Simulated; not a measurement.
Results of a calculation; reference values are marked as such.
Species: Hf. Configuration: [Xe] 4f14 5d2 6s2. Level of theory: Dirac Kohn-Sham, B86b exchange with PBE correlation, spin-unpolarised, spherical densities, finite nucleus; open shells fill j = l - 1/2 first; Fermi nuclear charge, rms radius 5.347 fm (a radial shooting solver on a logarithmic mesh with Libxc functionals).

Spin-orbit splittings of the eigenvalues, e(l+1/2) - e(l-1/2), with zeta = 2 splitting/(2l+1) and mean radii in bohr:

[
 {"shell": "2p", "occ.": "6", "splitting (eV)": "1192", "zeta (eV)": "794.7", "<r> j=l-1/2": "0.06612", "<r> j=l+1/2": "0.07385"},
 {"shell": "3p", "occ.": "6", "splitting (eV)": "255.5", "zeta (eV)": "170.3", "<r> j=l-1/2": "0.1981", "<r> j=l+1/2": "0.2124"},
 {"shell": "3d", "occ.": "10", "splitting (eV)": "55.71", "zeta (eV)": "22.28", "<r> j=l-1/2": "0.1863", "<r> j=l+1/2": "0.1908"},
 {"shell": "4p", "occ.": "6", "splitting (eV)": "58.44", "zeta (eV)": "38.96", "<r> j=l-1/2": "0.4746", "<r> j=l+1/2": "0.5074"},
 {"shell": "4d", "occ.": "10", "splitting (eV)": "10.70", "zeta (eV)": "4.281", "<r> j=l-1/2": "0.5285", "<r> j=l+1/2": "0.5400"},
 {"shell": "4f", "occ.": "14", "splitting (eV)": "1.743", "zeta (eV)": "0.4981", "<r> j=l-1/2": "0.6710", "<r> j=l+1/2": "0.6839"},
 {"shell": "5p", "occ.": "6", "splitting (eV)": "7.749", "zeta (eV)": "5.166", "<r> j=l-1/2": "1.268", "<r> j=l+1/2": "1.378"},
 {"shell": "5d", "occ.": "2", "splitting (eV)": "0.4391", "zeta (eV)": "0.1756", "<r> j=l-1/2": "2.462", "<r> j=l+1/2": "2.601"},
 {"shell": "6p", "occ.": "0", "splitting (eV)": "0.3819", "zeta (eV)": "0.2546", "<r> j=l-1/2": "4.790", "<r> j=l+1/2": "5.296"}
]

Timing: the run behind this took 0.29 s (wall time) on one thread (processor not recorded).
